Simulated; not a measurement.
The numbers below are computed, except where a source is named.
Coulomb parameter of the 5f shell of the fermium ion Fm+ in the model configuration [Rn] 5f11 7s1 7p1, as a second difference U = [E(n + 0.25) + E(n - 0.25) - 2 E(n)] / (0.25)^2 with all orbitals relaxed. "Bare": the charge of the atom changes with n. "Screened": the 7p shell takes up the change at fixed total charge, which measures U(5f,5f) + U(7p,7p) - 2 U(5f,7p). Level of theory: Dirac Kohn-Sham, BLYP, spin-unpolarised, spherical densities, point nucleus; open shells are shared between the two j in proportion to 2j + 1 (a radial shooting solver on a logarithmic mesh with Libxc functionals).

case,configuration,E - E(n) (eV)
start,[Rn] 5f11 7s1 7p1,0.000
bare +0.25,[Rn] 5f11.25 7s1 7p1,-4.286
bare -0.25,[Rn] 5f10.75 7s1 7p1,5.140
screened +0.25,[Rn] 5f11.25 7s1 7p0.75,-2.820
screened -0.25,[Rn] 5f10.75 7s1 7p1.25,3.214

U(bare) = 13.660 eV, U(screened by 7p) = 6.314 eV, against the Slater integral F0(5f,5f) = 22.792 eV with frozen orbitals.

Timing: 5 timed runs behind this took 0.31 to 0.34 s of wall time each (median 0.32 s), on one thread (processor not recorded).
